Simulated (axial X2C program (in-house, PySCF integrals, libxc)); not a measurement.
# FlBr at several levels of theory

Calculated with an axial X2C code built on PySCF integrals. Spin-free means the one-electron spin-free X2C Hamiltonian; two-component (2c) means X2C with spin–orbit coupling and atomic mean-field two-electron Coulomb and Gaunt terms, so the difference of the two also holds small scalar two-electron terms. Basis: Fl dyall-v2z [12s14p11d7f], Br dyall-v2z [7s8p5d] (cores contracted in-house); Gaussian nuclei, density fitting, unrestricted open shells. Masses: Fl 289 u (mass number), Br 78.918 u.

Input:
```json
{"zs": [114, 35], "q": 0, "bas": ["dyall-v2z", "dyall-v2z"], "levels": ["PBE0", "HF", "r2SCAN0", "BHandHLYP"], "cc": false, "r0": 1.413, "npts": 10, "nst": 2, "ntry": 6}
```
```bash
python so2c_b.py task.json out
```

Keys: zs atomic numbers; q charge; bas basis sets; levels methods; cc coupled cluster on or off; r0 starting distance in Å; npts points on the curve; nst determinants followed; ntry starts of the search. HF also brings MP2.

State, spin-free: M_S = 1/2, Λ = 1 (beyond evenly filled blocks: π+α); electrons by block: σα: 26, σβ: 26, π+α: 16, π+β: 15, π-α: 15, π-β: 15, δ+α: 7, δ+β: 7, δ-α: 7, δ-β: 7, φ+α: 2, φ+β: 2, φ-α: 2, φ-β: 2. Fragments: Fl + Br.

State, 2c: Ω = 1/2 (⟨Sz⟩ = -0.18, ⟨Lz⟩ = 0.68 at PBE0); electrons by block: 1/2: 42, -1/2: 41, 3/2: 22, -3/2: 22, 5/2: 9, -5/2: 9, 7/2: 2, -7/2: 2. Fragments: Fl + Br.

```csv
Hamiltonian,level,Re (Å),ωe (cm⁻¹),ωexe (cm⁻¹),De (eV),D0 (eV),k (mdyn/Å),μ (D)
spin-free,PBE0,2.727,194.2,0.381,3.29,3.28,1.38,-4.83
spin-free,HF,2.779,184.2,0.336,1.99,1.98,1.24,-6.25
spin-free,MP2,2.720,198.7,0.366,2.94,2.93,1.44,n/a
spin-free,r2SCAN0,2.723,196.2,0.375,3.10,3.09,1.41,-5.01
spin-free,BHandHLYP,2.741,193.0,0.365,3.04,3.03,1.36,-5.22
2c,PBE0,2.852,142.6,0.627,0.935,0.926,0.743,-4.32
2c,r2SCAN0,2.838,147.6,0.612,n/a,n/a,0.796,-4.55
2c,BHandHLYP,2.895,128.7,0.803,n/a,n/a,0.605,-4.05
```

Correlated methods: 21 electrons correlated (number of frozen shells: Fl 6 s, 5 p, 3 d, 2 f; Br 3 s, 2 p, 1 d), 143 virtual spin orbitals or spinors in MP2.

Dipoles are positive if Br is the positive end.

One determinant describes the state; a PBE0 search over occupations chose it and may have missed a lower one. De is counted from the lowest determinant-based energies of the atoms at the same level, without counterpoise correction. De is not given where an atomic determinant may have missed its ground term or J level, or where the truncated virtual space spoils (T). Density functionals use the spin component along the axis (collinear). The functionals have no current-density term, which raises determinants with orbital currents, atoms included.

No reliable constants came from HF (2c), MP2 (2c): no minimum in range, unconverged points, a curve that is not smooth, a change of character along it, or the two Hamiltonians disagreeing along it.

Rough cost a point (2c) on 1 thread(s) of a shared host, integrals apart: PBE0 2.2 s, r2SCAN0 3 s, BHandHLYP 2.7 s.

The whole task took 5.8 min on 1 thread of Arm Neoverse N1, with other jobs on the host.

The search began far from the minimum on purpose and may have settled on another determinant than a sound start.
